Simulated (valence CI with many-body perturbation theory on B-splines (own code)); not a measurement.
**E1 transitions of Rg⁴⁶⁺**

Method: relativistic CI+MBPT: five valence electrons over a frozen Dirac-Fock core [Kr] 4d10 4f14, a basis of 9 s, 9 p, 8 d, 6 f, 3 g, 1 h functions for each j, with the one-electron correlation potential Σ1, the two-electron term Σ2, the three-electron term Σ3, Breit, model QED; selected CI, second order for the rest (own B-spline code, finite nucleus).

No measured spectrum was set against this ion. As an estimate, large intervals hold to a few tenths of a per cent, small ones and those within an open d or f shell to about a per cent. The list stops below the first excitations out of the core. The start configuration was taken from a lighter ion of the sequence.

Lines 1 to 10 of 10 in falling wavelength, among levels below 2945600 cm⁻¹, chosen from the strongest by gf and those to the six lowest levels. Wavelengths and rates use the calculated energies. Electric multipoles are in the length gauge, E1 and E2 with the static RPA response of the core. Weak lines are less certain than strong ones. Lines between different terms over intervals too small for the method are left out, as are lines whose strength nearly cancels. The highest levels of a list are the least certain.

Levels are named by their leading jj configuration (3d3/2^4 stands for four electrons in 3d with j = 3/2), which in mixed levels can hold well under half, so a name can repeat and another be missing.

```json
{"λ vac (nm)": "39.04", "Upper": "(5s^2 5p1/2 5p3/2^2) J=3/2", "Lower": "(5s^2 5p1/2^2 5d5/2) J=5/2", "A (s⁻¹)": "1.84e+05", "S (a.u.)": "2.16e-05"}
{"λ vac (nm)": "34.39", "Upper": "(5s^2 5p1/2 5p3/2^2) J=5/2", "Lower": "(5s^2 5p1/2^2 5d5/2) J=5/2", "A (s⁻¹)": "7.48e+05", "S (a.u.)": "9.00e-05"}
{"λ vac (nm)": "15.44", "Upper": "(5s^2 5p1/2 5p3/2^2) J=3/2", "Lower": "(5s^2 5p1/2^2 5d3/2) J=3/2", "A (s⁻¹)": "5.73e+04", "S (a.u.)": "4.17e-07"}
{"λ vac (nm)": "14.66", "Upper": "(5s^2 5p1/2 5p3/2^2) J=5/2", "Lower": "(5s^2 5p1/2^2 5d3/2) J=3/2", "A (s⁻¹)": "5.57e+06", "S (a.u.)": "5.20e-05"}
{"λ vac (nm)": "13.68", "Upper": "(5s^2 5p1/2 5p3/2^2) J=1/2", "Lower": "(5s^2 5p1/2^2 5d3/2) J=3/2", "A (s⁻¹)": "4.33e+06", "S (a.u.)": "1.09e-05"}
{"λ vac (nm)": "11.66", "Upper": "(5s 5p1/2^2 5p3/2^2) J=5/2", "Lower": "(5s^2 5p1/2 5p3/2^2) J=5/2", "A (s⁻¹)": "1.82e+10", "S (a.u.)": "8.53e-02"}
{"λ vac (nm)": "11.21", "Upper": "(5s 5p1/2^2 5p3/2^2) J=5/2", "Lower": "(5s^2 5p1/2 5p3/2^2) J=3/2", "A (s⁻¹)": "2.43e+10", "S (a.u.)": "1.01e-01"}
{"λ vac (nm)": "7.449", "Upper": "(5s^2 5p1/2^2 5d3/2) J=3/2", "Lower": "(5s^2 5p1/2^2 5p3/2) J=3/2", "A (s⁻¹)": "5.64e+10", "S (a.u.)": "4.61e-02"}
{"λ vac (nm)": "5.768", "Upper": "(5s^2 5p1/2^2 5d5/2) J=5/2", "Lower": "(5s^2 5p1/2^2 5p3/2) J=3/2", "A (s⁻¹)": "7.90e+11", "S (a.u.)": "4.49e-01"}
{"λ vac (nm)": "3.470", "Upper": "(5s 5p1/2^2 5p3/2^2) J=5/2", "Lower": "(5s^2 5p1/2^2 5p3/2) J=3/2", "A (s⁻¹)": "7.43e+11", "S (a.u.)": "9.19e-02"}
```

Timing: the calculation behind this took 2 min (wall time) on one thread of Arm Neoverse V1. The host was shared with other jobs.
